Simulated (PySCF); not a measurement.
BH2F, SMILES FB. Atoms are numbered in the order given.

```xyz
4

B      0.0000     0.0000     0.6712
H      0.0000    -1.0593     1.2294
H      0.0000     1.0593     1.2294
F      0.0000     0.0000    -0.6461
```

The structure is a stationary point at PBE0-D3(BJ)/def2-TZVPD.

Level of theory: M06-2X/def2-TZVPD (PySCF).

Isolated molecule, no solvent.

* **total energy**: -125.93242 hartree
* **point group**: C2v
* **highest occupied level**: -10.82 eV
* **lowest empty level**: -0.28 eV
* **orbital gap**: 10.54 eV
* **dipole moment**: 0.86 D
* **quadrupole, principal values (traceless, Buckingham form, about the centre of nuclear charge)**: -1.33, -0.62, 1.95 D·Å
* **mean static polarisability**: 16.5 bohr³ (2.45 Å³)
* **polarisability, principal values**: 14.1, 17.5, 17.9 bohr³
